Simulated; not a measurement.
The numbers below are computed, except where a source is named.
Am+, configuration [Rn] 5f7 7s1. Level of theory: scalar-relativistic Kohn-Sham, SOGGA, spin-polarised, spherical densities, point nucleus; open shells are filled with parallel spins first (spin-orbit coupling, left out, can overturn this in heavy ions) (a radial shooting solver on a logarithmic mesh with Libxc functionals).

Normalised radial functions P(r) = r R(r), r in bohr:

```
   r/bohr * 5f down (the largest magnitude, 0.902, reaches the edge; | marks zero)
 0.001609                             *
 0.002216                             *
 0.003027                             *
 0.004168                             *
  0.00574                             *
 0.007842                             *
   0.0108                             *
  0.01487                             *
  0.02032                             *
  0.02798                             *
  0.03853                             *
  0.05264                             |*
  0.07249                             |  *
  0.09983                             |    *
   0.1364                             |        *
   0.1878                             |            *
   0.2587                             |            *
   0.3534                             |     *
   0.4866                     *       |
   0.6701        *                    |
   0.9229  *                          |
    1.261     *                       |
    1.736           *                 |
    2.391                  *          |
    3.267                       *     |
    4.498                          *  |
    6.195                            *|
    8.463                             *
    11.65                             *
```

5f down (empty): eigenvalue -6.178 eV, 1 radial node at r = 0.409 bohr, <r> = 1.40 bohr, 90 % of the charge inside 2.34 bohr.

Run time: the calculation behind this took 0.62 s of wall time on one thread (processor not recorded).
